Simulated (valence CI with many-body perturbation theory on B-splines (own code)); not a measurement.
# Bk⁹²⁺: calculated level list

Level of theory: configuration interaction combined with many-body perturbation theory (CI+MBPT): three valence electrons over a frozen Dirac-Fock core [He], radial functions for each j: 11 s, 11 p, 10 d, 8 f, 5 g, 2 h, with the one-electron correlation potential Σ1, the two-electron term Σ2, the three-electron term Σ3, Breit, model QED; selected CI, second order for the rest, scaled by the run's own slope (own B-spline code, finite nucleus).

The last digits are not significant, and no measured levels were compared; by estimate large intervals hold to a few tenths of a per cent, small ones and those within an open d or f shell to about a per cent.

Levels 1 to 45 of 201, with energies above the lowest level, (2s^2 2p1/2) J=1/2. "Leading %" is the weight of the configuration and term that name the level; weights of strongly mixed levels are sums over their largest components and can fall short. In the jj column 3d3/2^4 stands for four electrons in 3d with j = 3/2. Lifetimes count E1, E2, E3, M1 and M2 decay at the calculated energies, and are blank where another channel may lead or the interval is too uncertain; long ones can be off by a factor of two.

| No. | Configuration | Term | J | E (× 10³ cm⁻¹) | Leading % | Lifetime | g | Leading jj |
| --- | --- | --- | --- | --- | --- | --- | --- | --- |
| 1 | 2s2.2p | 2P° | 1/2 | 0.00 | 100 |  | 0.569 | 2s^2 2p1/2 (100 %) |
| 2 | 2s.2p2 | 4P | 1/2 | 3607.3 | 46 | 18.4 ps | 1.936 | 2s 2p1/2^2 (100 %) |
| 3 | 2s2.2p | 2P° | 3/2 | 42901 | 99 | 610 fs | 1.269 | 2s^2 2p3/2 (99 %) |
| 4 | 2s.2p2 | 4P | 3/2 | 45451 | 89 | 355 fs | 1.581 | 2s 2p1/2 2p3/2 (100 %) |
| 5 | 2s.2p2 | 2D | 5/2 | 45791 | 65 | 30.7 ps | 1.262 | 2s 2p1/2 2p3/2 (100 %) |
| 6 | 2s.2p2 | 2D | 3/2 | 46722 | 60 | 4.68 fs | 0.949 | 2s 2p1/2 2p3/2 (100 %) |
| 7 | 2s.2p2 | 2P | 1/2 | 46735 | 67 | 4.46 fs | 1.276 | 2s 2p1/2 2p3/2 (100 %) |
| 8 | 2p3 | 2P° | 3/2 | 50389 | 49 | 6.23 fs | 1.274 | 2p1/2^2 2p3/2 (99 %) |
| 9 | 2s.2p2 | 4P | 5/2 | 88512 | 65 | 19.1 fs | 1.392 | 2s 2p3/2^2 (100 %) |
| 10 | 2s.2p2 | 2S | 1/2 | 89822 | 67 | 5.79 fs | 1.894 | 2s 2p3/2^2 (100 %) |
| 11 | 2s.2p2 | 2P | 3/2 | 89829 | 57 | 3.01 fs | 1.141 | 2s 2p3/2^2 (100 %) |
| 12 | 2p3 | 4S° | 3/2 | 92666 | 56 | 3.06 fs | 1.409 | 2p1/2 2p3/2^2 (100 %) |
| 13 | 2p3 | 2D° | 5/2 | 92816 | 100 | 3.14 fs | 1.129 | 2p1/2 2p3/2^2 (100 %) |
| 14 | 2p3 | 2P° | 1/2 | 93546 | 100 | 2.96 fs | 0.569 | 2p1/2 2p3/2^2 (100 %) |
| 15 | 2p3 | 2P° | 3/2 | 136120 | 50 | 2.04 fs | 1.264 | 2p3/2^3 (100 %) |
| 16 | 2s2.3s | 2S | 1/2 | 166940 | 98 | 817 as | 1.962 | 2s^2 3s (98 %) |
| 17 | 2s2.3p | 2P° | 1/2 | 168070 | 97 | 21.3 fs | 0.634 | 2s^2 3p1/2 (97 %) |
| 18 | 2s.2p.3s | 4P° | 1/2 | 169350 | 86 | 902 as | 2.342 | 2s 2p1/2 3s (99 %) |
| 19 | 2s.2p.3s | 4P° | 3/2 | 169620 | 57 | 826 as | 1.484 | 2s 2p1/2 3s (100 %) |
| 20 | 2s.2p.3s | 2P° | 1/2 | 170050 | 96 | 975 as | 0.617 | 2s 2p1/2 3s (99 %) |
| 21 | 2s.2p.3p | 4D | 1/2 | 170290 | 72 | 1.37 fs | 0.224 | 2s 2p1/2 3p1/2 (100 %) |
| 22 | 2s.2p.3p | 4D | 3/2 | 170550 | 38 | 550 as | 1.039 | 2s 2p1/2 3p1/2 (100 %) |
| 23 | 2s.2p.3p | 4P | 1/2 | 171210 | 44 | 937 as | 1.854 | 2s 2p1/2 3p1/2 (99 %) |
| 24 | 2p2.3s | 4P | 1/2 | 173550 | 44 | 1.00 fs | 1.965 | 2p1/2^2 3s (98 %) |
| 25 | 2p2.3p | 2P° | 1/2 | 174390 | 47 | 356 as | 0.625 | 2p1/2^2 3p1/2 (98 %) |
| 26 | 2s2.3p | 2P° | 3/2 | 180750 | 99 | 15.4 fs | 1.305 | 2s^2 3p3/2 (99 %) |
| 27 | 2s2.3d | 2D | 3/2 | 181370 | 98 | 166 as | 0.772 | 2s^2 3d3/2 (98 %) |
| 28 | 2s.2p.3p | 4P | 3/2 | 183140 | 32 | 2.31 fs | 1.374 | 2s 2p1/2 3p3/2 (100 %) |
| 29 | 2s.2p.3p | 2D | 5/2 | 183430 | 43 | 10.6 fs | 1.280 | 2s 2p1/2 3p3/2 (99 %) |
| 30 | 2s.2p.3p | 2D | 3/2 | 183510 | 42 | 1.06 fs | 1.219 | 2s 2p1/2 3p3/2 (100 %) |
| 31 | 2s.2p.3p | 2P | 1/2 | 183540 | 45 | 640 as | 1.344 | 2s 2p1/2 3p3/2 (100 %) |
| 32 | 2s.2p.3d | 4F° | 3/2 | 183660 | 66 | 611 as | 0.580 | 2s 2p1/2 3d3/2 (100 %) |
| 33 | 2s.2p.3d | 2F° | 5/2 | 183950 | 38 | 1.10 fs | 0.965 | 2s 2p1/2 3d3/2 (100 %) |
| 34 | 2s.2p.3d | 2P° | 3/2 | 184120 | 30 | 145 as | 1.095 | 2s 2p1/2 3d3/2 (100 %) |
| 35 | 2s.2p.3d | 4D° | 1/2 | 184160 | 51 | 136 as | 0.453 | 2s 2p1/2 3d3/2 (100 %) |
| 36 | 2s2.3d | 2D | 5/2 | 184390 | 98 | 205 as | 1.175 | 2s^2 3d5/2 (98 %) |
| 37 | 2s.2p.3d | 4P° | 5/2 | 186730 | 32 | 204 as | 1.282 | 2s 2p1/2 3d5/2 (100 %) |
| 38 | 2s.2p.3d | 2F° | 7/2 | 187010 | 43 | 206 as | 1.194 | 2s 2p1/2 3d5/2 (100 %) |
| 39 | 2s.2p.3d | 2D° | 3/2 | 187040 | 18 | 308 as | 1.201 | 2s 2p1/2 3d5/2 (58 %) |
| 40 | 2s.2p.3d | 2F° | 5/2 | 187130 | 43 | 205 as | 1.069 | 2s 2p1/2 3d5/2 (100 %) |
| 41 | 2p2.3p | 2P° | 3/2 | 187360 | 19 | 374 as | 1.242 | 2p1/2^2 3p3/2 (58 %) |
| 42 | 2p2.3d | 2D | 3/2 | 187710 | 44 | 1.05 fs | 0.770 | 2p1/2^2 3d3/2 (99 %) |
| 43 | 2p2.3d | 2D | 5/2 | 190800 | 38 | 206 as | 1.174 | 2p1/2^2 3d5/2 (99 %) |
| 44 | 2s.2p.3s | 4P° | 5/2 | 212410 | 100 | 1.25 fs | 1.535 | 2s 2p3/2 3s (100 %) |
| 45 | 2s.2p.3s | 2P° | 3/2 | 212760 | 74 | 706 as | 1.357 | 2s 2p3/2 3s (100 %) |

The ionisation energy to 2s2 1S_0 of the next ion comes out as 36143 eV (NIST: 36200 ± 400 eV (theoretical)). All 201 levels together are meant to be complete up to 262140 × 10³ cm⁻¹.

Run time: the run behind this needed 1.8 min (wall time) on one thread of Intel Xeon Platinum 8259CL (Skylake/Cascade Lake). The host was shared with other jobs, which can slow a run.
